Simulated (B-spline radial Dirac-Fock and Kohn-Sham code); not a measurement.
# X-ray scattering factor of Bh⁸⁹⁺

System: bohrium as Bh⁸⁹⁺, 1s2 2s2 2p6 3s2 3p6 (predicted ground configuration).

Method: relativistic Hartree-Fock (Dirac-Fock) wave functions, averaged over the configuration. Computed with an atomic code on a B-spline grid. f₀ is the Fourier transform of the spherical electron density, S the Waller-Hartree incoherent function, and s = sin θ/λ. The electron scattering factor follows from the Mott-Bethe formula f_e = 0.023934 Å⁻¹·(Z − f₀)/s².

```
s (Å⁻¹)      f₀       S  f_e (Å)
      0  18.000   0.000        –
   0.05  17.997   0.003  852.075
    0.1  17.990   0.012  213.037
   0.15  17.977   0.027   94.697
    0.2  17.959   0.047   53.278
   0.25  17.936   0.074   34.106
    0.3  17.908   0.106   23.692
   0.35  17.875   0.144   17.413
    0.4  17.837   0.187   13.338
   0.45  17.795   0.236   10.543
    0.5  17.747   0.290    8.545
    0.6  17.637   0.414    5.941
    0.7  17.509   0.558    4.371
    0.8  17.364   0.720    3.352
    0.9  17.201   0.899    2.653
      1  17.022   1.094    2.154
    1.1  16.827   1.302    1.784
    1.2  16.619   1.523    1.502
    1.4  16.163   1.995    1.109
    1.6  15.664   2.496    0.854
    1.8  15.130   3.014    0.679
      2  14.571   3.540    0.553
    2.5  13.121   4.836    0.360
      3  11.697   6.044    0.253
    3.5  10.394   7.133    0.189
      4   9.266   8.099    0.146
      5   7.582   9.686    0.095
      6   6.513  10.879    0.067
```

f₀ starts at the number of electrons, 18, and has fallen to half at s ≈ 4.16 Å⁻¹. The sum of ⟨r²⟩ over the electrons is 0.1390 bohr². For an ion f_e diverges as s goes to zero, because of the net charge.
